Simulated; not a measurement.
Reactions of Cl2F2H3NSi2 (`F[SiH](F)N[SiH](Cl)Cl`).

Gas-phase electronic energies from the program, PBE0-D4/def2-TZVP geometries. CCSD(T)/CBS adds triple-zeta CCSD(T) − MP2 to the extrapolated MP2 energy (def2 sets, frozen cores). This one scheme is used for every species. Functionals use def2-TZVPP. No spin–orbit coupling; open shells (•) take unrestricted orbitals. For Ge outer-core shells are correlated without core-valence functions, which leaves a few kJ/mol of doubt a bond. Scalar relativity is left out up to krypton. Each species was taken in one conformer, which may not be the lowest.

```json
{"reaction": "`F[SiH](F)N[SiH](Cl)Cl` + `C=C[SiH2][SiH2]F` → `F[SiH2][SiH](F)F` + `C=C[SiH2]N[SiH](Cl)Cl`", "CCSD(T)/CBS(def2) (eV)": "0.38"}
{"reaction": "`F[SiH](F)N[SiH](Cl)Cl` + `[OH][GeH3]` → `F[SiH](F)[O][GeH3]` + `N[SiH](Cl)Cl`", "CCSD(T)/CBS(def2) (eV)": "?"}
{"reaction": "`F[SiH](F)N[SiH](Cl)Cl` + CH₄ → `C[SiH](F)N[SiH](Cl)Cl` + H–F", "CCSD(T)/CBS(def2) (eV)": "1.54"}
{"reaction": "`F[SiH](F)N[SiH](Cl)Cl` + `[SiH3][SiH3]` → `F[SiH](F)[SiH3]` + `[SiH3]N[SiH](Cl)Cl`", "CCSD(T)/CBS(def2) (eV)": "0.44"}
{"reaction": "`F[SiH](F)N[SiH](Cl)Cl` + CH₃SH → `CS[SiH](Cl)Cl` + `N[SiH](F)F`", "CCSD(T)/CBS(def2) (eV)": "0.04"}
{"reaction": "`F[SiH](F)N[SiH](Cl)Cl` → `[NH][SiH](F)F`• + `Cl[SiH]Cl`•", "CCSD(T)/CBS(def2) (eV)": "5.35"}
{"reaction": "`F[SiH](F)N[SiH](Cl)Cl` + H₂O → `O[SiH](Cl)Cl` + `N[SiH](F)F`", "CCSD(T)/CBS(def2) (eV)": "?"}
{"reaction": "`F[SiH](F)N[SiH](Cl)Cl` + `NC[SiH2]F` → `NC[SiH](Cl)Cl` + `F[SiH2]N[SiH](F)F`", "CCSD(T)/CBS(def2) (eV)": "-0.13"}
{"reaction": "`F[SiH](F)N[SiH](Cl)Cl` + NH₃ → `N[SiH](F)F` + `N[SiH](Cl)Cl`", "CCSD(T)/CBS(def2) (eV)": "?"}
{"reaction": "`F[SiH](F)N[SiH](Cl)Cl` + H₂S → `S[SiH](Cl)Cl` + `N[SiH](F)F`", "CCSD(T)/CBS(def2) (eV)": "0.12"}
```

Problem. Fill in the missing values. (An estimate is asked.)

Solution. The program gave: `F[SiH](F)N[SiH](Cl)Cl` + `[OH][GeH3]` → `F[SiH](F)[O][GeH3]` + `N[SiH](Cl)Cl`: -0.67 eV; `F[SiH](F)N[SiH](Cl)Cl` + H₂O → `O[SiH](Cl)Cl` + `N[SiH](F)F`: -0.38 eV; `F[SiH](F)N[SiH](Cl)Cl` + NH₃ → `N[SiH](F)F` + `N[SiH](Cl)Cl`: +0.06 eV.

Largest T1 diagnostic: 0.013, for `F[SiH](F)[SiH3]`.

Wall-clock times of runs on species here (2 to 14 atoms): PBE0-D4/def2-TZVPP single point (26 runs), 0.15 to 9.5 s each on 2 to 4 threads, plus one NVIDIA H100 GPU for 3 of the runs; CCSD(T)/def2-TZVPP single point (26 runs), 0.25 s to 6.3 min each on 2 to 4 threads, plus one NVIDIA H100 GPU for 7 of the runs; PBE0-D4/def2-TZVP relaxation (26 runs), 0.6 s to 1.7 min each on 2 to 4 threads, plus one NVIDIA H100 GPU for 3 of the runs; PBE0-D4/def2-TZVP vibrational analysis (21 runs), 0.8 s to 8.4 min each on 2 to 4 threads. They ran on various AMD EPYC, Arm Neoverse and Intel Xeon processors (where recorded). Some hosts and some GPUs were shared, and the program was a development build.
